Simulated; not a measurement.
## Molecular dynamics of Li

Input file:

```yaml
crystal:
  lattice:
    - [7.205315, 0.0, 0.0]
    - [0.0, 7.205315, 0.0]
    - [0.0, 0.0, 7.205315]
  atoms:
    - { symbol: Li, position: [0.0, 0.0, 0.0] }
    - { symbol: Li, position: [0.5, 0.0, 0.0] }
    - { symbol: Li, position: [0.0, 0.5, 0.0] }
    - { symbol: Li, position: [0.0, 0.0, 0.5] }
    - { symbol: Li, position: [0.25, 0.25, 0.25] }
    - { symbol: Li, position: [0.5, 0.5, 0.0] }
    - { symbol: Li, position: [0.5, 0.0, 0.5] }
    - { symbol: Li, position: [0.75, 0.25, 0.25] }
    - { symbol: Li, position: [0.0, 0.5, 0.5] }
    - { symbol: Li, position: [0.25, 0.75, 0.25] }
    - { symbol: Li, position: [0.25, 0.25, 0.75] }
    - { symbol: Li, position: [0.5, 0.5, 0.5] }
    - { symbol: Li, position: [0.75, 0.75, 0.25] }
    - { symbol: Li, position: [0.75, 0.25, 0.75] }
    - { symbol: Li, position: [0.25, 0.75, 0.75] }
    - { symbol: Li, position: [0.75, 0.75, 0.75] }
basis:
  ecutwfc: 420.0
kpoints:
  mp_grid: { grid: [2, 2, 2] }
hamiltonian:
  xc: pbesol
scf:
  occupations: { method: fermi_dirac, width: 0.1 }
  lower_state_search: "off"
md:
  timestep: 1
  n_steps: 250
  ensemble: nvt_langevin
  temperature: 300.0
  initial_velocities: maxwell_boltzmann
  seed: 748458
  friction: 0.02
  temperature_schedule: [{ n_steps: 250, end_temperature: 900.0 }]
```

Command:

```bash
$ dft run input.yaml --threads 1 --pin off --max-ram 3072MiB --backend cpu --events-out ev --progress --plain --runs-dir out
```

It starts from a structure without forces on its atoms.

Output, in part (step lines):

```
md step     0: t =     0.00 fs  T =   281.2 K (target 300.0 K)  F+E_penalty+E_count = -3247.51937910 eV  E_kin = 0.581670 eV  (6 SCF iters)
md step     1: t =     1.00 fs  T =   265.3 K (target 301.2 K)  F+E_penalty+E_count = -3247.51864799 eV  E_kin = 0.548587 eV  (7 SCF iters)
md step     2: t =     2.00 fs  T =   271.3 K (target 303.6 K)  F+E_penalty+E_count = -3247.51652978 eV  E_kin = 0.561019 eV  (7 SCF iters)
md step     3: t =     3.00 fs  T =   268.9 K (target 306.0 K)  F+E_penalty+E_count = -3247.51306974 eV  E_kin = 0.556098 eV  (7 SCF iters)
md step     4: t =     4.00 fs  T =   256.3 K (target 308.4 K)  F+E_penalty+E_count = -3247.50842502 eV  E_kin = 0.529987 eV  (7 SCF iters)
md step     5: t =     5.00 fs  T =   260.0 K (target 310.8 K)  F+E_penalty+E_count = -3247.50250838 eV  E_kin = 0.537773 eV  (4 SCF iters)
md step     6: t =     6.00 fs  T =   250.9 K (target 313.2 K)  F+E_penalty+E_count = -3247.49537299 eV  E_kin = 0.518933 eV  (4 SCF iters)
md step     7: t =     7.00 fs  T =   247.8 K (target 315.6 K)  F+E_penalty+E_count = -3247.48737479 eV  E_kin = 0.512401 eV  (4 SCF iters)
[... lines left out ...]
md step   249: t =   249.00 fs  T =   850.8 K (target 896.4 K)  F+E_penalty+E_count = -3246.05157785 eV  E_kin = 1.759689 eV  (5 SCF iters)
md step   250: t =   250.00 fs  T =   768.0 K (target 898.8 K)  F+E_penalty+E_count = -3246.03277488 eV  E_kin = 1.588385 eV  (6 SCF iters)
```

The steps, from the saved trajectory:

```csv
time (fs),T (K),potential energy less start (eV)
0.0,281,0.000
8.0,271,0.041
16.0,286,0.159
24.0,289,0.314
32.0,152,0.449
40.0,187,0.534
48.0,158,0.552
56.0,209,0.461
64.0,305,0.343
72.0,337,0.278
80.0,340,0.312
88.0,285,0.377
96.0,263,0.465
104.0,393,0.446
112.0,362,0.451
120.0,412,0.540
128.0,597,0.678
136.0,541,0.796
144.0,544,0.859
152.0,525,0.924
160.0,439,1.050
168.0,528,1.130
176.0,811,1.138
184.0,971,1.204
192.0,838,1.409
200.0,697,1.562
208.0,1004,1.448
216.0,845,1.378
224.0,668,1.447
232.0,667,1.536
240.0,770,1.468
248.0,949,1.455
```

All steps were run. The schedule's set-point averaged 750 K over the second half and the system 709 K. A run of 0.25 ps of so small a system gives no equilibrium averages. Limits of this set-up: coarse k mesh.

Mean squared displacements from the first frame to the last, about the centre of mass: Li 0.46 Å².

Last frame:

```xyz
16
Lattice="7.2053 0.0000 0.0000 0.0000 7.2053 0.0000 0.0000 0.0000 7.2053" Properties=species:S:1:pos:R:3
Li 0.610 -0.903 -0.043
Li 3.250 -0.636 -0.671
Li -0.081 3.559 0.025
Li -0.094 -0.922 3.189
Li 2.215 1.660 1.982
Li 3.072 3.430 -0.313
Li 4.002 -0.280 3.490
Li 5.834 0.400 1.438
Li -0.154 3.027 3.112
Li 2.089 5.136 2.062
Li 1.252 1.184 5.388
Li 4.363 3.595 3.085
Li 4.918 5.136 0.768
Li 5.065 1.718 5.794
Li 2.218 4.604 4.988
Li 5.461 5.334 5.362
```

The run took 15 min on 1 CPU thread of a shared host.
